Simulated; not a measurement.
## 1,2-elimination

Start structure (GeH$_{4}$SO, singlet), relaxed at PBE0-D4/def2-TZVP:

```xyz
7
angstrom
Ge -0.1263 0.2495 0.5194
S 1.7501 0.2221 -0.6653
O -1.4781 -0.4076 -0.4280
H -1.5393 -0.0056 -1.2982
H -0.3502 1.7310 0.8627
H -0.0565 -0.6704 1.7404
H 1.8005 -1.1188 -0.7310
```

The step: GeH₄SO ([OH][GeH2][SH]) → GeH₂O ([O][GeH2]) + H₂S (still joined by a long Ge–S bond); bonds formed: S2–H4; bonds broken: O3–H4; bonds weakened to dative contacts: Ge1–S2. Basis: def2-TZVPP and def2-QZVPP; cores frozen in the correlated methods. Filled d shells of the heavier atoms are correlated. The def2 sets are not built for correlating such inner shells, so the correlated values are less sure here. Extrapolation: Hartree–Fock as exp(−7.88 √X), correlation as X^−2.97. Energies below are by CCSD(T) at an estimated basis limit (MP2 extrapolated from triple and quadruple zeta, plus CCSD(T) − MP2 in triple zeta).

Task: What are the electronic barrier and the energy of the step, from the start structure to the end structure? (To be estimated.)

Result: Computed: Barrier 57.97 kcal/mol; step energy 55.22 kcal/mol (uphill); reverse barrier, their difference, 2.74 kcal/mol. Barrier and step energy count from the start structure, the reverse barrier from the end structure.

The saddle point: One imaginary mode of 377i cm⁻¹.
| pair | start (Å) | saddle (Å) | end (Å) |
| --- | --- | --- | --- |
| S2–H4 | 3.36 | 1.41 | 1.34 |
| Ge1–S2 | 2.22 | 2.57 | 2.69 |
| O3–H4 | 0.96 | 1.79 | 3.08 |

Zero-point energy (harmonic, PBE0-D4): ZPE is 24.57 kcal/mol at the start and 21.47 kcal/mol at the saddle, so the barrier goes from 57.97 to 54.86 kcal/mol.

First-order rate constant out of the start structure at 498 K by transition-state theory, with harmonic vibrational free energies alone and no tunnelling: ΔA‡ = 55.56 kcal/mol, so k = (kB T/h) exp(−ΔA‡/kB T) ≈ 10^-11 s⁻¹ (an order of magnitude at best: rotation, the number of equivalent paths and anharmonicity are left out).

No T1 diagnostic of these runs exceeds 0.020.

Labels in which every atom is bracketed show which atoms are joined, not bond orders.

For scale, one of the runs: CCSD(T)/def2-TZVPP, 177 basis functions, launched by `dft run in.yaml --threads 2 --pin off --events-out ev --progress --plain --max-ram 4352MiB`. The run took 37 s on 2 CPU threads of an Intel Xeon Platinum 8375C (shared host), with 1.6 GiB of host memory at its peak.
